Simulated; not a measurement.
Calculated with an electronic-structure code (gas phase, PBE0-D4/def2-TZVP geometries, no zero-point term in ΔE). CCSD(T)/CBS is the MP2 limit (def2-TZVPP, def2-QZVPP) plus CCSD(T) − MP2 in def2-TZVPP, frozen cores. This one scheme is used for every species. DFT in def2-TZVPP. HSE06 is defined as in plane-wave codes. One conformer a species, not always the lowest.

`NB/N=C/O` + `PS` → `NBPS` + `N=CO`  (ligand exchange at a B–N bond)

```tsv
level	ΔE (kcal/mol)	difference from CCSD(T)/CBS
revPBE-D4	13.3	-1.3
HSE06-D4	14.6	0.0
CAM-B3LYP-D4	16.9	2.3
CAM-B3LYP	17.5	2.9
HF/def2-SVP	20.1	5.5
MP2/def2-TZVPP	15.4	0.8
CCSD(T)/def2-TZVPP	15.0	0.4
MP2/def2-QZVPP	15.3	0.7
SCS-MP2/def2-QZVPP	15.6	1.0
HF/CBS(def2)	19.6	5.0
CCSD(T)/CBS	14.6	0
```

**Question.** What do rigid-rotor, harmonic-oscillator terms from PBE0-D4/def2-TZVP frequencies (298.15 K, 1 bar) make of the CCSD(T)/CBS value? (An estimate is asked.)

**Answer.** The calculation gave: ΔZPE = +1.3 kcal/mol, ΔH = +16.0 kcal/mol, ΔS = 18 J/(mol·K), ΔG = +14.7 kcal/mol. Modes under 50 cm⁻¹ make the entropy rough.

Largest T1 diagnostic among the species: 0.015.

In def2-TZVPP, CCSD(T) changes the Hartree–Fock value by −4.4 kcal/mol (the triples alone add −0.5 kcal/mol) and MP2 changes it by −3.9 kcal/mol. Leaving LDA and LC-ωPBE aside and taking each functional with its dispersion term where it has one, the values, not all of them listed here, spread over 3.7 kcal/mol, from revPBE-D4 to BHLYP-D4. LDA lies +1.5 kcal/mol from PBE without D4.

CCSD(T)/CBS has its own doubt, a few kJ/mol and more with outer-core shells, so smaller differences from it don't rank the levels.

Wall-clock times of runs on species here (5 to 10 atoms): revPBE-D4/def2-TZVPP single point (4 runs), 0.75 to 2.6 s each; PBE0-D4/def2-TZVPP single point (4 runs), 0.85 to 3.9 s each; PBE0-D4/def2-TZVP relaxation (4 runs), 6 to 37 s each; CCSD(T)/def2-QZVPP single point (2 runs), 47 s to 9.2 min each. They ran on 2 threads of Arm Neoverse V1 or Arm Neoverse V2. The hosts were shared, so the times are rough. The program was a development build.
